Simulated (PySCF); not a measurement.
Al(H)(Cl)2(SH2) (AlCl₂H₃S), SMILES S.[Cl][AlH][Cl] (of its parts, which are bonded in the computed structure), neutral, multiplicity 1.

Coordinates come from a PBE0-D3(BJ)/def2-SVP optimisation.

Calculation: PBE0-D3(BJ)/def2-SVP (PySCF).

Frequencies are harmonic and unscaled.

Computed vibrational spectrum:
| mode | ν (cm⁻¹) | IR (km/mol) | Raman (Å⁴/amu) | depolarisation | moving atoms (share of kinetic energy) |
|---|---|---|---|---|---|
| 1 | 62 | 20.0 | 0.8 | 0.75 | H 97 % |
| 2 | 102 | 0.0 | 0.5 | 0.75 | Cl 50 %, S 35 %, Al 8 % |
| 3 | 130 | 7.4 | 1.1 | 0.73 | Cl 53 %, S 33 % |
| 4 | 167 | 12.0 | 2.2 | 0.67 | Cl 56 %, Al 28 % |
| 5 | 248 | 53.6 | 2.0 | 0.20 | Al 59 %, S 37 % |
| 6 | 408 | 11.5 | 9.4 | 0.20 | H 64 %, Cl 20 %, Al 9 % |
| 7 | 457 | 31.2 | 7.8 | 0.75 | H 85 % |
| 8 | 477 | 22.3 | 5.9 | 0.32 | Cl 37 %, Al 36 %, H 26 % |
| 9 | 558 | 22.7 | 7.4 | 0.75 | Al 42 %, Cl 30 %, H 28 % |
| 10 | 586 | 271.4 | 11.3 | 0.65 | H 90 %, Al 8 % |
| 11 | 675 | 247.5 | 6.7 | 0.75 | H 80 %, Al 18 % |
| 12 | 1176 | 0.2 | 15.1 | 0.74 | H 97 % |
| 13 | 1997 | 162.5 | 150.7 | 0.12 | H 96 % |
| 14 | 2698 | 15.7 | 94.5 | 0.07 | H 97 % |
| 15 | 2720 | 18.4 | 56.1 | 0.75 | H 97 % |
